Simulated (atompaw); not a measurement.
## Scattering properties, PAW (atompaw) potential for Cm (Z = 96)

* Element: curium
* Generator: atompaw 4.2.0.5
* Type: PAW
* Functional: LDA (PW92)
* Relativity: scalar-relativistic
* Frozen core: [Xe] 4f14
* Valence charge: 28
* Reference configuration: 5d10 5f7 6s2 6p6 6d1 7s1.5 7p0 (charge +0.5)
* Partial waves: 6s (bound): rc 2.20 bohr; 7s (bound): rc 2.80 bohr; 6p (bound): rc 2.80 bohr; 7p (bound, empty): rc 2.80 bohr; 5d (bound): rc 1.10 bohr; 6d (bound): rc 2.80 bohr; 5f (bound): rc 2.80 bohr; 5f channel at -0.1 Ry: rc 2.80 bohr
* Local potential: troulliermartins scheme with l = 4 at 0 Ry, radius 2.15 bohr
* Core correction: smooth core density matched at 2.20 bohr
* Augmentation charge: besselshape compensation charge, radius 2.50 bohr; PAW radius 2.80 bohr; waves and projectors: custom polynom vanderbiltortho

The phase is arctan(r·u′/u) with u = r·R(r), unwrapped; energies in Ry, scanned from -11 to 5 Ry. A pole is an energy at which the radial function vanishes at the test radius. The pseudo phase is shifted by a multiple of π to meet the all-electron one at the reference energy, and phase errors are pseudo minus all-electron; the curves can meet again beyond the range given. Levels narrower than the energy grid can be missing from the lists of poles.

For each channel, where are the poles, and over which energies does the pseudopotential scatter like the atom?

```csv
channel,radius (bohr),reference energy (Ry),"poles, all-electron","poles, pseudo",unbroken range about the reference energy with phases within 0.05 rad,phase error 1 Ry above the reference energy (rad)
s,2.82,-0.54,"-4.31, 2.54","-4.31, 0.73, 2.90",below 0.3,-0.077
p,2.82,-0.24,"-1.88, 4.64","-1.88, 3.84",below 3.8,-0.005
d,2.82,-0.37,0.80,0.77,below 2.2,-0.005
f,2.82,-0.74,"-0.65, 4.12","-0.65, 4.68",below 1.4,+0.000
```

Phases in the p channel:

```tsv
E (Ry)	all-electron	pseudo
-11.00	1.458	1.458
-10.52	1.455	1.455
-10.04	1.452	1.452
-9.56	1.448	1.448
-9.08	1.445	1.444
-8.60	1.440	1.440
-8.12	1.436	1.436
-7.64	1.431	1.431
-7.16	1.425	1.425
-6.68	1.419	1.419
-6.20	1.411	1.411
-5.72	1.402	1.402
-5.24	1.391	1.391
-4.76	1.378	1.377
-4.28	1.360	1.359
-3.80	1.334	1.333
-3.32	1.290	1.289
-2.84	1.182	1.182
-2.36	0.096	0.095
-1.88	-1.573	-1.573
-1.40	-1.715	-1.715
-0.92	-1.790	-1.790
-0.44	-1.867	-1.867
0.04	-1.976	-1.977
0.52	-2.187	-2.189
1.00	-2.733	-2.748
1.48	-3.744	-3.779
1.96	-4.260	-4.286
2.44	-4.458	-4.483
2.92	-4.558	-4.585
3.40	-4.619	-4.655
3.88	-4.662	-4.718
4.36	-4.696	-4.810
4.84	-4.724	-5.472
```

Time and hardware: the atompaw run behind this took 19 s on one thread (processor not recorded).
